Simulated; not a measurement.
Isolated molecules relaxed with PBE0-D4/def2-TZVP; ΔE leaves out vibrations. CCSD(T)/CBS is the MP2 limit (def2-TZVPP, def2-QZVPP) plus CCSD(T) − MP2 in def2-TZVPP, frozen cores. For Ge outer-core shells are correlated without core-valence functions, which leaves a few kJ/mol of doubt a bond. Scalar relativity is left out up to krypton. One conformer a species, not always the lowest.

Consider the cleavage of the Ge–Si bond: `O[SiH2][SiH2][GeH3]` + `OC(O)O` → `OC(O)[O][GeH3]` + `O[SiH2][SiH3]`.

```json
{"species": "`O[SiH2][SiH2][GeH3]`", "MP2/CBS(def2) energy (Eh)": "-2734.20798"}
{"species": "`OC(O)O`", "MP2/CBS(def2) energy (Eh)": "-265.93506"}
{"species": "`OC(O)[O][GeH3]`", "MP2/CBS(def2) energy (Eh)": "-2343.23904"}
{"species": "`O[SiH2][SiH3]`", "MP2/CBS(def2) energy (Eh)": "-656.90489"}
```

Question: Work out ΔE.

Answer: ΔE = (-2343.23904) + (-656.90489) − (-2734.20798) − (-265.93506) = -0.00089 Eh = -2.3 kJ/mol. CCSD(T)/CBS gives 0.0 kJ/mol.

Largest T1 diagnostic among the species: 0.012.

In def2-TZVPP, CCSD(T) changes the Hartree–Fock value by +15.4 kJ/mol (the triples alone add +0.7 kJ/mol) and MP2 changes it by +13.0 kJ/mol.

Wall-clock times of runs on species here: CCSD(T)/def2-TZVPP single point (4 runs), 2.4 s to 6.8 min each. They ran on 2 to 4 threads of various AMD EPYC and Arm Neoverse processors, plus one NVIDIA H100 GPU for one of the runs. Shared hosts and GPUs; development build.
